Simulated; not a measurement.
Rg, configuration [Rn] 5f14 6d10 7s1 (a chosen configuration; the ground configuration is not known).

All-electron calculation, non-relativistic Kohn-Sham, exchange-only B88, spin-polarised, spherical densities, point nucleus; open shells are filled with parallel spins first (spin-orbit coupling, left out, can overturn this in heavy ions); relativity is left out, which matters for an element this heavy. Program: a radial shooting solver on a logarithmic mesh with Libxc functionals.

Energy parts (hartree):
total: -40076.4179
kinetic: 40076.4179
electron-nucleus: -95030.6415
Hartree: 15464.7897
exchange: -586.9840

Orbitals (lengths in bohr, moments of r in powers of bohr; <r^-3> diverges for s and p1/2; r(90%) holds 90 % of the orbital's charge):
orbital  occ.  eigenvalue (hartree)  r(90%)  <r^-3>   <1/r>      <r>
1s up       1             -5451.981  0.0242       -   110.4  0.01361
1s down     1             -5451.980  0.0242       -   110.4  0.01361
2s up       1             -982.3455  0.0865       -   26.40  0.05655
2s down     1             -982.3456  0.0865       -   26.40  0.05655
2p up       3             -956.3202  0.0766   50550   26.45  0.04759
2p down     3             -956.3202  0.0766   50550   26.45  0.04759
3s up       1             -263.6063   0.202       -   10.57   0.1388
3s down     1             -263.6063   0.202       -   10.57   0.1388
3p up       3             -250.3280   0.194   11900   10.55   0.1311
3p down     3             -250.3280   0.194   11900   10.55   0.1311
3d up       5             -225.4872   0.173    2211   10.52   0.1127
3d down     5             -225.4872   0.173    2211   10.52   0.1127
4s up       1             -73.70300   0.406       -   4.967   0.2869
4s down     1             -73.70293   0.406       -   4.967   0.2869
4p up       3             -67.16942   0.406    3363   4.902   0.2838
4p down     3             -67.16937   0.406    3363   4.902   0.2838
4d up       5             -54.87996   0.403   587.8   4.779   0.2749
4d down     5             -54.87993   0.403   587.8   4.779   0.2749
4f up       7             -37.55973   0.383   166.4   4.601   0.2534
4f down     7             -37.55971   0.383   166.4   4.601   0.2534
5s up       1             -17.61646   0.787       -   2.446   0.5619
5s down     1             -17.61639   0.787       -   2.446   0.5619
5p up       3             -14.76931   0.812   940.5   2.365   0.5754
5p down     3             -14.76922   0.812   940.5   2.365   0.5754
5d up       5              -9.59767   0.874   146.7   2.189   0.6081
5d down     5              -9.59754   0.874   146.8   2.189   0.6081
5f up       7              -3.00719    1.05   30.99   1.848   0.6986
5f down     7              -3.00708    1.05   30.99   1.848   0.6986
6s up       1              -2.58933    1.68       -   1.095    1.192
6s down     1              -2.59002    1.68       -   1.095    1.191
6p up       3              -1.66982    1.86   174.4  0.9959    1.302
6p down     3              -1.66999    1.86   174.7  0.9967    1.300
6d up       5              -0.28278    2.78   15.34  0.7223    1.805
6d down     5              -0.27558    2.71   15.76  0.7317    1.774
7s up       1              -0.13121    5.69       -  0.3302    3.764
7s down     0              -0.09559    5.80       -  0.3326    3.781

The highest occupied level is 7s up at -3.570 eV. Spin moment in Bohr magnetons: 1. Summed over all electrons, <r^2> = 86.59 bohr^2, which gives a Langevin (diamagnetic) susceptibility term of -68.6 x 10^-6 cm^3/mol. Virial ratio -V/T = 2.00000.

The run behind this took 0.38 s of wall time on one thread (processor not recorded).
